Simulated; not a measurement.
`C[Si@H]1O[C@@H]1I` → `OC1(I)C[SiH2]1`  (isomerisation)

Program: an electronic-structure code. Geometries: PBE0-D4/def2-TZVP. ΔE: electronic, gas phase. CCSD(T)/CBS adds triple-zeta CCSD(T) − MP2 to the extrapolated MP2 energy (def2 sets, frozen cores). DFT in def2-TZVPP. def2 core potentials past Kr. For I outer-core shells are correlated without core-valence functions, which leaves a few kJ/mol of doubt a bond. Each species was taken in one conformer, which may not be the lowest.

Q: Is it downhill or uphill in electronic energy at CCSD(T)/CBS, and by how much? (Estimate.)

A: the program gave: Uphill: ΔE = +132.5 kJ/mol.

Q: What do these levels give: r2SCAN-D4, PBE0-D4, ωB97X-V, PBE, PBE0, HF/def2-TZVPP, MP2/def2-TZVPP, CCSD/def2-TZVPP, CCSD(T)/def2-TZVPP, HF/def2-QZVPP, MP2/def2-QZVPP, CCSD/CBS(def2)? (Best estimate.)

A: The calculation gave: r2SCAN-D4 134.7, PBE0-D4 125.5, ωB97X-V 132.9, PBE 127.7, PBE0 128.0, HF/def2-TZVPP 144.0, MP2/def2-TZVPP 133.9, CCSD/def2-TZVPP 135.1, CCSD(T)/def2-TZVPP 133.2, HF/def2-QZVPP 145.4, MP2/def2-QZVPP 134.0, CCSD/CBS(def2) 134.4 kJ/mol.

Largest T1 diagnostic among the species: 0.012.

The D4 term adds −5.1 kJ/mol with B3LYP and −2.5 kJ/mol with PBE0; it sums over pairs of atoms, weighted by their polarisabilities, and B3LYP, whose exchange is more repulsive, gets the larger term. In def2-TZVPP, CCSD(T) changes the Hartree–Fock value by −10.8 kJ/mol (the triples alone add −1.9 kJ/mol) and MP2 changes it by −10.0 kJ/mol.

B3LYP here is the variant with VWN-RPA as its local correlation; programs differ in this.

Wall-clock times of runs on species here (10 atoms): PBE0-D4/def2-TZVPP single point (2 runs), 1.2 to 3.8 s each; wB97X-V/def2-TZVPP single point (2 runs), 2.9 to 9.5 s each; MP2/def2-QZVPP single point (2 runs), 8 to 26 s each; CCSD(T)/def2-TZVPP single point (2 runs), 74 s to 4.4 min each. They ran on 4 threads of AMD EPYC 9R45 or Arm Neoverse V1. The hosts were shared, so the times are rough. The program was a development build.
